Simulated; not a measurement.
Computed with an electronic-structure code on PBE0-D4/def2-TZVP structures; ΔE is electronic, products minus reactants. CBS: MP2 limit from def2 TZ/QZ plus the TZ coupled-cluster correction, frozen cores. This one scheme is used for every species. Functionals use def2-TZVPP. One conformer a species, not always the lowest.

Reaction (β-hydride elimination): `CC(C)O[Si]Cl` → `[SiH]Cl` + `CC(C)=O`

```tsv
level	ΔE (kJ/mol)
revPBE-D4	228.5
ωB97X-V	242.1
PBE-QIDH	249.1
SCS-MP2/def2-TZVPP	238.8
```

Problem. What does CCSD(T)/CBS give? (Estimate.)

Solution. Computed: +244.0 kJ/mol. The listed levels differ from it by -15.5, -1.9, 5.1, -5.2 kJ/mol.

Largest T1 diagnostic among the species: 0.013.

The D4 term adds +20.6 kJ/mol with B3LYP and +11.6 kJ/mol with PBE0; it sums over pairs of atoms, weighted by their polarisabilities, and B3LYP, whose exchange is more repulsive, gets the larger term. From BLYP to BHLYP (50 % exact exchange), in def2-TZVPP and without D4, ΔE moves by +31.2 kJ/mol. Leaving LDA and LC-ωPBE aside and taking each functional with its dispersion term where it has one, the values, not all of them listed here, spread over 25.7 kJ/mol, from BLYP-D4 to r2SCAN0-D4. LDA lies +54.6 kJ/mol from PBE without D4.

CCSD(T)/CBS has its own doubt, a few kJ/mol and more with outer-core shells, so smaller differences from it don't rank the levels.

B3LYP here is the variant with VWN-RPA as its local correlation; programs differ in this.

Wall-clock times of runs on species here (3 to 13 atoms): revPBE-D4/def2-TZVPP single point (3 runs), 0.77 to 2.9 s each; LC-wPBE/def2-TZVPP single point (2 runs), 2.2 to 3.8 s each; wB97X-V/def2-TZVPP single point (3 runs), 2.5 to 11 s each; PBE0-D4/def2-TZVP vibrational analysis (3 runs), 11 s to 4.5 min each. They ran on 2 to 4 threads of Arm Neoverse V2 (where recorded). Some hosts were shared with other jobs. The program was a development build.
